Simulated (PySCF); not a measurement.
Job file and geometry (Å, from GFN2-xTB) of an NMR shielding run on `COC(=O)[SiH2][CH2][GeH3]`, C₃H₁₀GeO₂Si, GIAO PBE0/pcSseg-1 NMR shielding, non-relativistic, gas phase (PySCF); density fitting, a coarse starting grid and PySCF grid level 2 are the driver's defaults:

```
$ OMP_NUM_THREADS=1 python probes_run.py task.json out

{"job": {"kind": "nmr", "xc": "PBE0", "basis": "pcSseg-1"}, "charge": 0, "multiplicity": 1}
C      2.241364     0.761170     1.059563
O      1.071740     0.340276     0.368050
C      1.218252    -0.176358    -0.860397
O      2.290889    -0.294145    -1.398357
Si    -0.470600    -0.741641    -1.572143
C     -1.784153     0.407834    -0.841087
Ge    -1.624365     0.721677     1.105720
H      2.514299     1.770848     0.746584
H      1.999771     0.747484     2.119348
H      3.065742     0.081343     0.835164
H     -0.660884    -2.125591    -1.121579
H     -0.390201    -0.670992    -3.032305
H     -2.769509    -0.012720    -1.038538
H     -1.760564     1.377064    -1.339761
H     -0.802216     1.918495     1.453613
H     -1.139916    -0.463804     1.872243
H     -3.006647     1.020551     1.633974
```

**Question.** What does the program print?

**Answer.** 
```
coarse grid: 64448 points
cycle   1  E = -2636.1531404947  dE =  7.829e-02  |g| = 1.191e+00  |ddm| = 3.722e+00
cycle   2  E = -2635.7982167382  dE =  3.549e-01  |g| = 1.778e+00  |ddm| = 1.620e+00
cycle   3  E = -2636.2932055586  dE = -4.950e-01  |g| = 4.482e-01  |ddm| = 1.256e+00
cycle   4  E = -2636.3268345495  dE = -3.363e-02  |g| = 1.191e-01  |ddm| = 3.161e-01
cycle   5  E = -2636.3289677977  dE = -2.133e-03  |g| = 4.195e-02  |ddm| = 8.189e-02
cycle   6  E = -2636.3292321948  dE = -2.644e-04  |g| = 7.488e-03  |ddm| = 2.434e-02
cycle   7  E = -2636.3292401833  dE = -7.988e-06  |g| = 1.775e-03  |ddm| = 6.338e-03
final grid: 134728 points
cycle   8  E = -2636.3292892737  dE =  7.660e-07  |g| = 2.693e-03  |ddm| = 4.099e-03
cycle   9  E = -2636.3292861962  dE =  3.077e-06  |g| = 4.788e-03  |ddm| = 5.410e-03
cycle  10  E = -2636.3292907965  dE = -4.600e-06  |g| = 7.135e-04  |ddm| = 3.332e-03
cycle  11  E = -2636.3292909059  dE = -1.094e-07  |g| = 7.351e-05  |ddm| = 5.390e-04
cycle  12  E = -2636.3292909070  dE = -1.026e-09  |g| = 1.338e-05  |ddm| = 6.238e-05
cycle  13  E = -2636.3292909070  dE = -3.229e-11  |g| = 5.564e-06  |ddm| = 1.014e-05
converged SCF energy = -2636.3292909070

GIAO shielding tensors (ppm)
atom      isotropic    diamagn.    paramagn.     s11        s22        s33       span
  0 C      138.249     243.563    -105.314    101.511    133.205    180.031     78.521
  1 O      110.693     405.488    -294.795    -93.217    200.809    224.487    317.704
  2 C       -0.595     253.922    -254.517   -106.199     31.360     73.055    179.253
  3 O     -185.666     401.475    -587.141   -566.603   -282.337    291.942    858.545
  4 Si     403.282     880.630    -477.348    357.017    395.037    457.793    100.777
  5 C      201.773     256.464     -54.691    198.100    200.041    207.178      9.078
  6 Ge    1557.167    2755.870   -1198.704   1499.506   1506.398   1665.597    166.091
  7 H       28.386      28.867      -0.480     23.910     25.982     35.267     11.357
  8 H       28.094      29.686      -1.592     23.576     27.345     33.361      9.785
  9 H       26.901      28.867      -1.965     22.834     25.495     32.376      9.542
 10 H       27.334      29.377      -2.043     24.485     25.220     32.298      7.812
 11 H       27.222      28.675      -1.453     23.152     25.237     33.276     10.124
 12 H       31.721      29.828       1.894     25.132     28.966     41.066     15.934
 13 H       31.536      31.261       0.275     25.953     28.631     40.025     14.072
 14 H       27.918      31.162      -3.243     21.012     24.002     38.742     17.730
 15 H       27.944      30.837      -2.892     21.637     23.822     38.374     16.737
 16 H       27.916      29.248      -1.331     20.668     22.586     40.495     19.827
```

Relativistic effects, spin–orbit coupling among them, are left out; they matter for Ge and for the light atoms bonded to it.

Size and cost of the density-fitted run: 200 basis functions, 42 s wall time on 1 thread of an Arm Neoverse V1, shared host; peak memory 0.84 GiB.
